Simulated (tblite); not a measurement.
Species: C3H7O2Si (charge -1).
Z-matrix (Å and degrees, GFN2-xTB geometry), rows numbered from 1:
```
C 
C   1  1.3448
C   2  1.5049  1  121.01
O   2  1.3023  1  122.27  3   179.59
Si  4  1.7609  2  124.52  1   170.72
O   5  1.6791  4   98.36  2  -179.57
H   1  1.0773  2  121.32  3     0.35
H   1  1.0774  2  121.53  3   179.92
H   3  1.0928  2  107.46  1  -131.03
H   3  1.0886  2  111.83  1    -8.32
H   3  1.0900  2  109.65  1   113.51
H   5  1.5376  4   95.86  2    78.25
H   6  0.9607  5  114.96  4   -39.04
```

Method: GFN2-xTB as coded in tblite; computed harmonic values from a numerical Hessian at the method's own geometry, unscaled. Errors from tens to a few hundred cm⁻¹ against measured bands are possible. Modes of hydrogen on silicon can be 10 to 20 % off. One conformer, not necessarily the lowest.

Harmonic wavenumbers (cm⁻¹): 90.0, 108.1, 147.4, 199.7, 232.6, 334.6, 374.3, 440.9, 496.3, 569.2, 662.1, 690.1, 701.7, 727.7, 772.1, 893.1, 899.3, 997.7, 1025.7, 1040.7, 1316.5, 1372.3, 1422.2, 1448.3, 1496.4, 1535.1, 1682.2, 2939.0, 2993.0, 2999.1, 3076.7, 3100.0, 3511.9.

A = 6870, B = 1669, C = 1374 MHz; mass 103.022 u (most abundant isotopes); point group C1, symmetry number 1.

Task: What is the zero-point energy?

Result: ½Σν̃ = 20148 cm⁻¹ = 57.61 kcal/mol.

Task: Give the ideal-gas entropy at 400 K and 1 bar in the rigid-rotor, harmonic-oscillator model (classical rotation).

Result: Translation 41.29, rotation 28.29, vibration 27.81: S = 97.4 cal/(mol K).

Task: And Cp and H(400 K) − H(0)?

Result: Cp = 37.58 cal/(mol K), of which vibrations give 29.63 (their classical limit is 33 R = 65.6); H(400 K) − H(0) = 9.25 kcal/mol without the zero-point energy, 6.07 from vibrations.

Task: Which modes carry the vibrational entropy at 400 K?

Result: 90.0 cm⁻¹: 4.24; 108.1 cm⁻¹: 3.88; 147.4 cm⁻¹: 3.27; 199.7 cm⁻¹: 2.69; 232.6 cm⁻¹: 2.40; 334.6 cm⁻¹: 1.73 cal/(mol K); the other 27 give 9.61 together.

Task: What must be added to the electronic energy to get the Gibbs energy at 400 K and 1 bar?

Result: ZPE + [H(400 K) − H(0)] − T·S = 57.61 + 9.25 − 38.96 = 27.90 kcal/mol.

Task: Blend soft modes into free rotors: weight 1/[1 + (100 cm⁻¹/ν̃)⁴] for the oscillator and the rest for a rotor with moment μB/(μ + B), μ = h/(8π²ν), B = 10⁻⁴⁴ kg m². What vibrational entropy results?

Result: 26.78 cal/(mol K) in place of 27.81, which changes −T·S at 400 K by +0.41 kcal/mol.

Task: How do the functions run with temperature in this model?

Result: 
| T (K) | S (cal/(mol K)) | Cp (cal/(mol K)) | H − H(0) (kcal/mol) | G − H(0) (kcal/mol) | ln q(vib) |
| --- | --- | --- | --- | --- | --- |
| 100 | 63.3 | 15.5 | 1.11 | -5.22 | 0.79 |
| 200 | 76.5 | 23.6 | 3.06 | -12.24 | 2.55 |
| 300 | 87.5 | 31.1 | 5.81 | -20.45 | 4.44 |
| 500 | 106.4 | 42.8 | 13.28 | -39.90 | 8.25 |
| 800 | 128.9 | 53.1 | 27.81 | -75.34 | 13.60 |
| 1000 | 141.3 | 57.5 | 38.91 | -102.39 | 16.85 |

q(vib) and H(0) count from the zero-point level.

Hindered rotation and anharmonicity are outside this model. Other conformers, if any are populated, would add a mixing term that is left out. The structure is chiral; the term R ln 2 for an equal mix with its mirror image is left out.

The GFN2-xTB harmonic vibrations run behind this (13 atoms in its input) took 0.51 s on one thread of Arm Neoverse N1. The host was shared with other jobs, which can slow a run.
